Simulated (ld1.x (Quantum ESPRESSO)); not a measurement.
# Which change was made? (Am, RRKJ)

* Element: americium
* Generator: ld1.x (Quantum ESPRESSO) 7.5
* Type: norm-conserving RRKJ (Kleinman–Bylander form)
* Functional: LDA (PZ)
* Relativity: scalar-relativistic
* Frozen core: [Xe] 4f14 5d10 5f6
* Valence charge: 11
* Reference configuration: 6s2 6p6 6d1 7s0.5 7p0 (charge +1.5)
* Partial waves: 6p (bound): rc 2.50 bohr; 6d (bound): rc 3.40 bohr; 6f channel at -0.1 Ry: rc 2.65 bohr; 6s (bound): rc 2.20 bohr
* Local potential: the s channel
* Core correction: none

Occupied shells without a wave of their own: 7s. They enter only through the test configuration that unscreens the potential.

Cutoffs, loose and tight: the cutoffs (Ry, on a coarse ladder) from which the occupation-weighted sum of valence levels, in a spherical-Bessel basis at the reference potential, stays within 10 and 1 mRy of its value at 400 Ry. They do not see the model core or the augmentation charge, which bear on the density cutoff. Test errors are all-electron minus pseudo excitation energies from the reference, over the configurations 6s2 6p6 6d1 7s2 7p0; 6s2 6p6 6d1 7s1 7p0; 6s2 6p6 6d1 7s0 7p0; 6s2 6p6 6d1 7s1 7p1; 6s2 6p6 6d0 7s2 7p0; 6s2 6p6 6d0 7s2 7p1; 6s2 6p6 6d1 7s0 7p2 (two spin-polarised tests are not counted in the largest error); variants that change the core or the reference have their own tests. The largest error is taken over the tests solved by every variant that gives reliable tests at all, those not shown here included: 6s2 6p6 6d0 7s2 7p0; 6s2 6p6 6d1 7s0 7p0; 6s2 6p6 6d1 7s1 7p0; 6s2 6p6 6d1 7s2 7p0.

The base gives: outcome: generated, misses its reference levels by 2.44 eV; cutoff, loose: 25 Ry; cutoff, tight: 40 Ry; bound ghosts: f; largest test error (meV): +3340.

(1) After one change the result is: outcome: generated, misses its reference levels by 2.70 eV; cutoff, loose: 21 Ry; cutoff, tight: 35 Ry; bound ghosts: f; largest test error (meV): +3659. Which change was it?
A. local potential the p channel
B. reference 6s2 6p6 6d0 7s0 7p0
C. wave 6f channel at -0.1 Ry: rc 2.65 bohr becomes 6f channel at -0.1 Ry: rc 3.18 bohr
D. core [Xe] 4f14 5d10 6s2, valence charge 15; reference 5f6.5 6p6 6d0.5 7s2 7p0; waves now 7s (bound): rc 2.80 bohr; 6p (bound): rc 0.65 bohr; 6d (bound): rc 3.95 bohr; 5f (bound): rc 1.35 bohr; local potential all-electron potential smoothed inside 1.75 bohr (lloc = -2)

Results:

(1) A. The others give: reference 6s2 6p6 6d0 7s0 7p0 → outcome: generated; cutoff, loose: 25 Ry; cutoff, tight: 40 Ry; bound ghosts: none; largest test error (meV): +5451 | core [Xe] 4f14 5d10 6s2, valence charge 15; reference 5f6.5 6p6 6d0.5 7s2 7p0; waves now 7s (bound): rc 2.80 bohr; 6p (bound): rc 0.65 bohr; 6d (bound): rc 3.95 bohr; 5f (bound): rc 1.35 bohr; local potential all-electron potential smoothed inside 1.75 bohr (lloc = -2) → outcome: failed: compute_chi: n is too large | wave 6f channel at -0.1 Ry: rc 2.65 bohr becomes 6f channel at -0.1 Ry: rc 3.18 bohr → outcome: generated, misses its reference levels by 2.44 eV; cutoff, loose: 25 Ry; cutoff, tight: 40 Ry; bound ghosts: none; largest test error (meV): +3340.

Timing: 5 timed runs behind this (1 unconverged or failed) lasted 0.24 to 4.2 s of wall time each (median 3 s), on one thread (processor not recorded).
